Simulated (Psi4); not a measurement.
C3H6O3, triplet, geometry from GFN2-xTB (a higher spin typed on purpose: for a closed-shell molecule this is an excited state).

The Psi4 input:
```
memory 2 GB

molecule {
0 3
  C     1.84417598   -0.21486119   -0.64407116
  O     1.12497198   -0.47866482    0.52247035
  C    -0.02993387    0.32711662    0.73690745
  O    -0.07878555    1.48154975    0.19784924
  O    -1.08884693   -0.59104353    0.48242837
  C    -1.78851403   -0.39926518   -0.70977666
  H     2.06116808    0.85717789   -0.72547480
  H     2.74960368   -0.82047779   -0.58516808
  H     1.28174713   -0.51850982   -1.54102116
  H    -2.62951586   -1.09353471   -0.68246175
  H    -1.16625086   -0.64277602   -1.58529880
  H    -2.10983665    0.64544776   -0.80091696
}

set basis 6-31g*
set reference uhf
set freeze_core true
set mp2_type conv
set scf_type pk
set puream true
set d_convergence 1e-8

energy('mp2')
print_variables()
```

What does this run give for the total energy, MP2 correlation energy, SCF-reference <S^2>, number of basis functions?


| Quantity | Result |
|---|---|
| total energy | -342.359992 Ha |
| MP2 correlation energy | -0.9003 Eh |
| SCF-reference <S^2> | 2.042 |
| number of basis functions | 96 |

These values belong to the state on which the SCF converged, which isn't shown to be the lowest.

Roughly what does it cost on one core?

very roughly 15 core-seconds.
